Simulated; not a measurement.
Input (SVWN5/def2-TZVPD):

Input:
```yaml
crystal:
  periodic: [false, false, false]
  atoms:
    - {symbol: F, position_ang: [-0.04514898, 1.56520838, 0.01877883]}
    - {symbol: C, position_ang: [-0.00856108, 0.29679236, 0.00356081]}
    - {symbol: Cl, position_ang: [1.45882399, -0.42502430, -0.00382508]}
    - {symbol: Cl, position_ang: [-1.43190004, -0.50836567, -0.00737341]}
basis:
  gaussian:
    orbitals: def2-TZVPD
hamiltonian:
  xc: {name: SVWN5}
total_charge: 1
output: {forces: true}
```

End of the output:

```
mean field: 0.59 GiB planned
mean field evaluation 1: about -28675.8634 eV, gradient 7.1e1 eV
mean field evaluation 2: about -28628.6058 eV, gradient 1.7e2 eV
mean field evaluation 4: about -28683.8274 eV, gradient 2.5e1 eV
mean field evaluation 8: about -28684.9524 eV, gradient 4.7e-2 eV
mean field evaluation 16: about -28684.9425 eV, gradient 5.0e-5 eV
mean field -28684.94247662 eV, -1054.1521926635 hartree, gradient 2.9e-5 eV, S^2 0.000000; 0 other end points of the search recorded, 0 dependent functions left out
the calculation of the forces begins
reference -28684.94252232 eV, -1054.1521943430 hartree; 24, 24 occupied and 145, 145 virtual orbitals, 931 factors
Total energy: -28684.94252232 eV, -1054.1521943430 hartree
Atom 0 at    -0.045149     1.565208     0.018779 Å, force     0.007300    -0.253090    -0.003036 eV/Å
Atom 1 at    -0.008561     0.296792     0.003561 Å, force     0.003628    -0.125762    -0.001509 eV/Å
Atom 2 at     1.458824    -0.425024    -0.003825 Å, force    -0.411440     0.177721     0.001774 eV/Å
Atom 3 at    -1.431900    -0.508366    -0.007373 Å, force     0.400512     0.201130     0.002771 eV/Å
Dipole moment:     0.004320    -0.149770    -0.001797 e Å
```
